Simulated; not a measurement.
Series M2X6 triple bond: PBE0-D4/def2-SVP single points on relaxed structures, gas phase. Core potentials for Mo, W, no spin–orbit coupling. Binding counts from free atoms in the multiplicity of their measured ground term, without zero-point energy. A dash marks a value that wasn't run or was left out as unsound. The structures are stationary points that may keep the symmetry of their start. Remarks come from the PBE and PBE0 runs and from stability tests at other levels; not every state was tested.

```tsv
species	atoms	state	geometry	HOMO (eV)	LUMO (eV)	gap (eV)	binding per atom (eV)	point group (within 0.1 Å)	remarks
Mo2(Me)6 (C6H18Mo2)	26	singlet	r2SCAN-D4/def2-SVP	-6.18	-1.29	4.89	3.76	–	restricted SCF unstable in HF
Mo2(OMe)6 (C6H18Mo2O6)	32	singlet	r2SCAN-D4/def2-SVP	-6.14	-1.03	5.11	4.10	Cs	restricted SCF unstable in HF
```

Problem. Estimate the rows for W2(Me)6 (C6H18W2) (singlet, r2SCAN-D4/def2-SVP geometry).

Solution. 
| species | atoms | state | geometry | HOMO (eV) | LUMO (eV) | gap (eV) | binding per atom (eV) | point group (within 0.1 Å) | remarks |
| --- | --- | --- | --- | --- | --- | --- | --- | --- | --- |
| W2(Me)6 (C6H18W2) | 26 | singlet | r2SCAN-D4/def2-SVP | -5.71 | -0.94 | 4.77 | – | D3 | restricted SCF unstable in HF |

The gap (eV) runs from 4.77 (W2(Me)6) to 5.11 (Mo2(OMe)6).

Run times: 11 of the runs behind this (inputs of 26 to 32 atoms) took 8 s to 2.2 min of wall time each (median 27 s), on 4 threads of various AMD EPYC and Arm Neoverse processors. The hosts were shared with other jobs. The program was a development build.
